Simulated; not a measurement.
Ideal-gas functions of `C#C[SiH2][GaH2]` at 600 K and 1 bar, from a frequency run at PBE0-D4/def2-TZVP.

Molar mass 126.87 g/mol, point group Cs (symmetry number 1), electronic degeneracy 1, moments of inertia 57.813, 341.891, 393.883 u Å². Harmonic wavenumbers (cm⁻¹, unscaled): 44, 81, 227, 279, 318, 348, 429, 582, 639, 709, 730, 731, 733, 790, 918, 1950, 1966, 2154, 2202, 2205, 3466.

Use S(trans) = R[1.5 ln M + 2.5 ln T − 1.1517]; rotational temperatures θ = 24.2544 K / I; S(rot) = R[ln(√π/σ · √(T³/θAθBθC)) + 1.5]; for each mode x = 1.438777 ν̃/T, S = R[x/(eˣ − 1) − ln(1 − e⁻ˣ)] and H = RT x/(eˣ − 1); 1 cm⁻¹ = 0.0119627 kJ/mol; R = 8.31446 J/(mol·K).

**Question.** By hand: the entropy, in J/(mol·K).

**Answer.** Translation 183.8. Rotation: θ = 0.4195, 0.0709, 0.0616 K, giving 123.2. Vibration, mode by mode: 27.02, 21.95, 13.47, 11.81, 10.77, 10.06, 8.44, 6.19, 5.53, 4.84, 4.65, 4.64, 4.62, 4.14, 3.25, 0.44, 0.43, 0.29, 0.27, 0.27, 0.02, in all 143.1. Electronic 0.0. Sum 450.1 J/(mol·K).

**Question.** By hand: H − E and G − E in kJ/mol, counted from the electronic energy.

**Answer.** Zero-point energy ½ × 21501 × 0.0119627 = 128.6; thermal vibration 41.6; translation, rotation and pV give 4 RT = 20.0. H − E = 190.2 kJ/mol, and G − E = 190.2 − 600 × 450.1/1000 = -79.9 kJ/mol.

Vibration gives 32 % of the entropy, 49.0 J/(mol·K) of it from the modes under 150 cm⁻¹: soft modes count most, and the harmonic formula is weakest for them.

Wall-clock times of runs on this molecule (9 atoms): PBE0-D4/def2-TZVP relaxation, 76 s; PBE0-D4/def2-TZVP vibrational analysis, 3.6 min. They ran on 2 threads of Arm Neoverse V1. The hosts were shared, so the times are rough. The program was a development build.
